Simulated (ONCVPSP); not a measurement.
# Building the ONCV potential for thallium (Tl) (PBE, scalar-relativistic).

thallium (Tl), optimised norm-conserving Vanderbilt (ONCV), made with ONCVPSP 4.0.1 (PBE, scalar-relativistic). Core [Xe] 4f14 5d10, reference 6s1.75 6p1.25. Waves: 6s: rc 1.80 bohr, ncon 3, nbas 8, qcut 2.9 1/bohr, 2 projectors, debl 3.3 Ha; 6p: rc 2.55 bohr, ncon 4, nbas 7, qcut 3.6 1/bohr, 2 projectors, debl 2.5 Ha. Local part: polynomial inside 1.45 bohr (lpopt 5, dvloc0 0 Ha). Core correction: polynomial model core, fcfact 0.4.

All-electron outer shells of the reference configuration (PBE, scalar-relativistic, ld1.x):

```csv
shell,level (eV),outermost node (bohr),outermost maximum (bohr)
5p,-76.61,0.50,0.91
5d,-15.97,0.53,1.11
6s,-9.88,1.04,2.08
6p,-2.58,1.23,2.87
```

Question: Does the generator finish with these settings?

Answer: Yes, a potential is produced and its reference levels are reproduced.

Question: Estimate the cutoffs (Ha) at which the residual kinetic energy of the hardest occupied pseudo-wave falls to 1 and 0.1 mHa per electron.

Answer: 11 Ha and 48 Ha. The cutoffs count occupied waves only; projector 2 of the s channel, the hardest unoccupied one, needs 35 Ha at the loose tolerance.

Question: What does a ghost test show?

Answer: Ghosts flagged at negative energy: s at -27.9 eV; GHOST(+) flagged for p at 32.3 eV. A true bound ghost makes a file unfit for plane-wave use.

Question: Which valence shell sets the plane-wave cutoff?

Answer: 6s: 11 Ha for 1 mHa per electron, against 4 Ha for 6p.

Question: Tests: 6s2 6p1; 6s2 6p0; 6s1 6p0; 6s1 6p1. Which has the largest error in its energy relative to the reference configuration, and how large is it?

Answer: 6s1 6p0, with -302 meV (all-electron minus pseudo) on +24.14 eV.

Run time: the ONCVPSP run behind this took 3.1 s on one thread (processor not recorded).
